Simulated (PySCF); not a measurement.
Al(Me)(OH)(PH2) (CH6AlOP), SMILES [Al]([OH])([PH2])[CH3].

Coordinates come from a r2SCAN-D4/def2-SVP optimisation. Other conformers were not sampled.

Two levels are set side by side: PBE/def2-TZVP (PySCF) and CAM-B3LYP/def2-TZVP (PySCF). Same geometry, gas phase. Differences are taken from unrounded values.

```
quantity                     CAM-B3LYP
---------------------------  ---------
orbital gap (eV)                  8.83
highest occupied level (eV)      -8.30
lowest empty level (eV)           0.54
dipole moment (D)                 0.63
mean polarisability (bohr³)       68.0
```

Task: What does PBE give, and how far is it from CAM-B3LYP? (Estimate from the structure and the level; the computed values follow.)

Result: 
| quantity | PBE | PBE minus CAM-B3LYP |
|---|---|---|
| orbital gap (eV) | 4.77 | -4.06 |
| highest occupied level (eV) | -5.94 | 2.35 |
| lowest empty level (eV) | -1.17 | -1.71 |
| dipole moment (D) | 0.60 | -0.03 |
| mean polarisability (bohr³) | 72.0 | 3.9 |

PBE's occupied levels lie high since its potential decays too fast outside the molecule; exact exchange lowers them and widens the gap. Loosely held outer electrons make PBE densities more polarisable. Differences between two approximate levels are no errors against the true value.

Rough cost on one machine, each run with all the roots and properties that it gave: CAM-B3LYP against PBE within a factor of 2.
